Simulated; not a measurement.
Task: The americium ion Am13+ is in [Hg] 6p2. Calculated with a radial shooting solver on a logarithmic mesh with Libxc functionals: scalar-relativistic Kohn-Sham, LDA (Slater exchange, Perdew-Wang correlation), spin-polarised, spherical densities, finite nucleus; Fermi nuclear charge, rms radius of each element as measured or else 0.836 A^(1/3) + 0.57 fm. Open shells are filled with parallel spins first. One electron is removed from 6s, 6p, 5d, 5p in turn, with full relaxation. Which removal costs least, and what does each cost?

Result: 6p 213.87 eV; 6s 253.07 eV; 5d 343.91 eV; 5p 471.03 eV. The 6p electron leaves first.

Time and hardware: 5 timed runs behind this took 0.23 s of wall time each, on one thread (processor not recorded).
